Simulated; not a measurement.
`CCCCC(C)Cl` + `C[O][Ga]([OH])[O]C` → `C[O][Ga]([O]C)[O]C` + `CCCCCCl`  (substitution at a C–C bond)

Isolated molecules relaxed with PBE0-D4/def2-TZVP; ΔE leaves out vibrations. CCSD(T)/CBS is the MP2 limit (def2-TZVPP, def2-QZVPP) plus CCSD(T) − MP2 in def2-TZVPP, frozen cores. Functionals use def2-TZVPP. For Ga outer-core shells are correlated without core-valence functions, which leaves a few kJ/mol of doubt a bond. Scalar relativity is left out up to krypton. Each species was taken in one conformer, which may not be the lowest.

```
        level  ΔE (kJ/mol)
       PBE-D4         67.5
      PBE0-D4         69.3
      ωB97M-V         70.9
          PBE         64.7
         PBE0         66.8
HF/def2-TZVPP         53.8
 HF/CBS(def2)         53.5
MP2/CBS(def2)         82.1
```

Q: What does CCSD(T)/CBS give? (An estimate is asked.)

A: Computed: +74.4 kJ/mol. The listed levels differ from it by -6.9, -5.1, -3.5, -9.7, -7.6, -20.6, -20.9, 7.7 kJ/mol.

Largest T1 diagnostic among the species: 0.014.

The D4 term adds +4.5 kJ/mol with B3LYP and +2.4 kJ/mol with PBE0; it sums over pairs of atoms, weighted by their polarisabilities, and B3LYP, whose exchange is more repulsive, gets the larger term. In def2-TZVPP, CCSD(T) changes the Hartree–Fock value by +17.3 kJ/mol (the triples alone add +2.1 kJ/mol) and MP2 changes it by +25.1 kJ/mol.

CCSD(T)/CBS has its own doubt, a few kJ/mol and more with outer-core shells, so smaller differences from it don't rank the levels.

B3LYP here is the variant with VWN-RPA as its local correlation; programs differ in this.

Wall-clock times of runs on species here (13 to 20 atoms): PBE0-D4/def2-TZVPP single point (4 runs), 3.6 to 7.5 s each; B97M-V/def2-TZVPP single point (3 runs), 4.7 to 9.5 s each; CCSD(T)/def2-TZVPP single point (4 runs), 6 to 36 s each; PBE0-D4/def2-TZVP vibrational analysis, 2.2 min. They ran on one NVIDIA H100 GPU, with 2 threads of AMD EPYC 7R13. The hosts and some GPUs were shared, so the times are rough. The program was a development build.
